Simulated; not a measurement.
`BN[SiH2]C=C` + `C=COC` → `C=C[SiH3]` + `BNCOC=C`  (formal exchange of groups at the Si–N bond)

Gas-phase electronic energies from the program, PBE0-D4/def2-TZVP geometries. CCSD(T)/CBS adds triple-zeta CCSD(T) − MP2 to the extrapolated MP2 energy (def2 sets, frozen cores). DFT in def2-TZVPP. One conformer a species, not always the lowest.

```tsv
level	ΔE (eV)
ωB97M-V	0.94
B2PLYP	0.95
PBE0	0.88
HF/def2-TZVPP	0.98
MP2/def2-TZVPP	0.99
SCS-MP2/def2-TZVPP	0.97
CCSD(T)/def2-TZVPP	0.94
HF/CBS(def2)	0.99
```

Question: What does CCSD(T)/CBS give? (An estimate is asked.)

Answer: The calculation gave: +0.97 eV. The listed levels differ from it by -0.03, -0.02, -0.09, 0.01, 0.02, 0.00, -0.03, 0.02 eV.

Largest T1 diagnostic among the species: 0.013.

From PBE to PBE0 (25 % exact exchange), in def2-TZVPP and without D4, ΔE moves by +0.04 eV.

CCSD(T)/CBS has its own doubt, a few kJ/mol and more with outer-core shells, so smaller differences from it don't rank the levels.

Wall-clock times of runs on species here: CCSD(T)/def2-TZVPP single point (4 runs), 19 s to 7.6 min each. They ran on 2 to 4 threads of Intel Xeon Platinum 8488C (where recorded). Some shared hosts; development build.
